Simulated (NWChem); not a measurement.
CH$_{5}$AlCl$_{2}$O; SMILES of its parts O.[CH3][Al]([Cl])[Cl]

```xyz
10

Al    -0.4206    -0.0007    -0.1017
Cl     0.7427     1.8000     0.0311
Cl     0.7449    -1.7997     0.0350
C     -2.0551    -0.0029    -1.1402
H     -2.6687     0.8899    -0.9388
H     -2.6692    -0.8943    -0.9342
H     -1.8274    -0.0058    -2.2188
O     -0.8621     0.0012     1.8420
H     -0.4263    -0.7780     2.2260
H     -0.4272     0.7817     2.2242
```
Atoms are numbered in this order, from 1.

Level: PBE0/def2-SVP (NWChem), optimised geometry, unscaled harmonic frequencies. 

```csv
frequency (cm⁻¹),IR intensity (km/mol)
85,0.0
121,7.1
126,0.1
154,1.4
171,4.9
194,58.8
269,49.0
411,15.6
425,30.4
506,72.8
564,313.1
647,0.5
670,75.9
708,169.6
737,175.5
1221,31.6
1421,2.5
1425,1.4
1601,96.2
3052,1.8
3153,3.1
3158,4.5
3751,73.9
3840,195.3
```

```
Property                                                                            Value
-----------------------------------------------------------------------  ----------------
zero-point energy                                                           40.6 kcal/mol
thermal correction to the enthalpy at 298.15 K (with zero-point energy)     46.7 kcal/mol
heat capacity Cv                                                         28.2 cal/(mol K)
entropy at 298.15 K and 1 atm (symmetry number 1)                        91.9 cal/(mol K)
dipole moment                                                                      4.00 D
```

Rigid rotor and harmonic oscillator; modes under 100 cm⁻¹ make the entropy uncertain.
